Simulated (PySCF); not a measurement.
Cost against size for one kind of job: PySCF, PBE0-D3(BJ)/def2-SVP geometry optimisation, gas phase, def2 core potentials past Kr; work: geometry optimisation from a GFN2-xTB start shaken at random. Hardware: one thread of an Arm Neoverse V1, no GPU, shared host. Times come from a shared host and carry two figures at best. Peak memory is the resident size of the whole Python process, interpreter and libraries included.

```csv
species (SMILES),atoms,electrons,basis functions,SCF cycles,gradient evaluations,wall time,peak memory
[H][Sn]([H])([H])[Cl],5,70,59,31,5,7.2 s,0.25 GiB
[Cl][SnH3],5,70,59,31,5,?,?
N#[C][Al-]([C]#N)([C]#N)[C]#N,9,66,130,64,9,63 s,0.46 GiB
[BH3-][P+](C)(C)C,17,50,134,29,5,34 s,0.60 GiB
CB(C)(C)<-P,17,50,134,42,7,?,?
[CH3][Ge]([CH3])([CH3])[CH3],17,68,148,62,11,?,?
BrC1=Cc2cccc3cccc1c23,20,114,235,49,7,4.8 min,1.4 GiB
```

Q: Estimate the withheld figures.

A: `[Cl][SnH3]`: 7.2 s, 0.29 GiB; `CB(C)(C)<-P`: 50 s, 0.57 GiB; `[CH3][Ge]([CH3])([CH3])[CH3]`: 1.8 min, 0.61 GiB.

Q: With all rows, how does the wall time grow with the number of basis functions N?

A: A straight line through log(time) against log(N) has slope 2.6 between N = 59 and 235, and the rows scatter about it by a factor of about 1.4 (standard error of the fit). This is a fit to these rows, whose iteration counts differ, not the method's formal scaling.

Q: Which species took longest, and how many times the shortest run?

A: `BrC1=Cc2cccc3cccc1c23`, at 4.8 min: about 40 times the shortest (7.2 s).
